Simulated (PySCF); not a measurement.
Isomers of C6H12O2.

All values: PBE0/def2-SVPD (PySCF) at GFN2-xTB geometries, gas phase, one conformer each. Core orbitals are frozen in the response; Δα² is half the sum of the squared differences of the principal polarisabilities.

(1) Rank by dipole moment, highest first.
A. `[CH3:1][CH2:2][O:3][CH2:4][CH2:5][C:6]([CH3:7])=[O:8]` with C1–C2–O3–C4 -69°, C2–O3–C4–C5 -163°, O3–C4–C5–C6 70°, C4–C5–C6–C7 -89°
B. `[CH3:1][CH2:2][C@@H:3]1[CH2:4][O:5][C@H:6]1[O:7][CH3:8]` with C1–C2–C3–C4 174°, O5–C6–O7–C8 -69°
C. `[CH2:1]=[CH:2][C@H:3]([CH2:4][O:5][CH3:6])[O:7][CH3:8]` with C1–C2–C3–C4 -99°, C2–C3–C4–O5 156°, C3–C4–O5–C6 180°, C2–C3–O7–C8 -165°
D. `[CH3:1][CH:2]([CH3:3])[CH2:4][CH2:5][O:6][CH:7]=[O:8]` with C1–C2–C4–C5 174°, C2–C4–C5–O6 -64°, C4–C5–O6–C7 109°, C5–O6–C7–O8 2°
E. `[CH2:1]=[CH:2][CH2:3][CH:4]([O:5][CH3:6])[O:7][CH3:8]` with C1–C2–C3–C4 118°, C2–C3–C4–O5 -168°, C3–C4–O5–C6 88°, C3–C4–O7–C8 -174°

(2) Rank by HOMO–LUMO gap, highest first.
A. `[CH3:1][CH:2]([CH3:3])[CH2:4][CH2:5][O:6][CH:7]=[O:8]` with C1–C2–C4–C5 174°, C2–C4–C5–O6 -64°, C4–C5–O6–C7 109°, C5–O6–C7–O8 2° (isopentyl formate)
B. `[CH3:1][CH2:2][O:3][CH2:4][CH2:5][C:6]([CH3:7])=[O:8]` with C1–C2–O3–C4 -69°, C2–O3–C4–C5 -163°, O3–C4–C5–C6 70°, C4–C5–C6–C7 -89°
C. `[CH2:1]=[CH:2][CH2:3][CH:4]([O:5][CH3:6])[O:7][CH3:8]` with C1–C2–C3–C4 118°, C2–C3–C4–O5 -168°, C3–C4–O5–C6 88°, C3–C4–O7–C8 -174°
D. `[CH3:1][CH2:2][CH2:3][O:4][C:5](=[O:6])[CH2:7][CH3:8]` with C1–C2–C3–O4 176°, C2–C3–O4–C5 85°, C3–O4–C5–O6 2°, O4–C5–C7–C8 -127°
E. `[CH2:1]=[CH:2][C@H:3]([CH2:4][O:5][CH3:6])[O:7][CH3:8]` with C1–C2–C3–C4 -99°, C2–C3–C4–O5 156°, C3–C4–O5–C6 180°, C2–C3–O7–C8 -165°

Results:

(1) A (3.03 D), D (2.04 D), E (1.78 D), C (1.59 D), B (1.23 D).

(2) A (8.37 eV), D (8.18 eV), C (7.62 eV), E (7.33 eV), B (6.71 eV).

All values together:

```json
{"SMILES": "C=CCC(OC)OC", "μ (D)": "1.78", "HOMO (eV)": "-7.31", "LUMO (eV)": "0.31", "α (Å³)": "12.51", "Δα (Å³)": "3.61"}
{"SMILES": "CC1(C)CCOCO1", "μ (D)": "2.15", "HOMO (eV)": "-7.61", "LUMO (eV)": "0.63", "α (Å³)": "11.55", "Δα (Å³)": "1.34"}
{"SMILES": "C=C[C@H](COC)OC", "μ (D)": "1.59", "HOMO (eV)": "-7.22", "LUMO (eV)": "0.11", "α (Å³)": "12.52", "Δα (Å³)": "3.45"}
{"SMILES": "CC[C@@H]1CO[C@H]1OC", "μ (D)": "1.23", "HOMO (eV)": "-7.58", "LUMO (eV)": "0.80", "α (Å³)": "11.76", "Δα (Å³)": "2.60"}
{"SMILES": "CCOCCC(C)=O", "μ (D)": "3.03", "HOMO (eV)": "-7.10", "LUMO (eV)": "-0.39", "α (Å³)": "12.00", "Δα (Å³)": "2.44"}
{"SMILES": "CC(C)CCOC=O", "μ (D)": "2.04", "HOMO (eV)": "-8.36", "LUMO (eV)": "0.01", "α (Å³)": "11.80", "Δα (Å³)": "1.75"}
{"SMILES": "CCCOC(=O)CC", "μ (D)": "1.77", "HOMO (eV)": "-7.96", "LUMO (eV)": "0.22", "α (Å³)": "11.97", "Δα (Å³)": "4.38"}
```

Conformers: `[CH2:1]=[CH:2][CH2:3][CH:4]([O:5][CH3:6])[O:7][CH3:8]` with C1–C2–C3–C4 118°, C2–C3–C4–O5 -168°, C3–C4–O5–C6 88°, C3–C4–O7–C8 -174°; `[CH3:1][C:2]1([CH3:3])[CH2:4][CH2:5][O:6][CH2:7][O:8]1` with C1–C2–C4–C5 162°, C2–C4–C5–O6 -52°, C4–C5–O6–C7 58°, C5–O6–C7–O8 -61°; `[CH2:1]=[CH:2][C@H:3]([CH2:4][O:5][CH3:6])[O:7][CH3:8]` with C1–C2–C3–C4 -99°, C2–C3–C4–O5 156°, C3–C4–O5–C6 180°, C2–C3–O7–C8 -165°; `[CH3:1][CH2:2][C@@H:3]1[CH2:4][O:5][C@H:6]1[O:7][CH3:8]` with C1–C2–C3–C4 174°, O5–C6–O7–C8 -69°; `[CH3:1][CH2:2][O:3][CH2:4][CH2:5][C:6]([CH3:7])=[O:8]` with C1–C2–O3–C4 -69°, C2–O3–C4–C5 -163°, O3–C4–C5–C6 70°, C4–C5–C6–C7 -89°; `[CH3:1][CH:2]([CH3:3])[CH2:4][CH2:5][O:6][CH:7]=[O:8]` with C1–C2–C4–C5 174°, C2–C4–C5–O6 -64°, C4–C5–O6–C7 109°, C5–O6–C7–O8 2°; `[CH3:1][CH2:2][CH2:3][O:4][C:5](=[O:6])[CH2:7][CH3:8]` with C1–C2–C3–O4 176°, C2–C3–O4–C5 85°, C3–O4–C5–O6 2°, O4–C5–C7–C8 -127°.

Timing: 7 timed runs behind this (TDDFT PBE0/def2-SVPD; inputs of 20 atoms) took 43 to 72 s of wall time each (median 59 s), on one thread of various AMD EPYC, Arm Neoverse and Intel Xeon processors. The hosts were shared, so the times are rough.
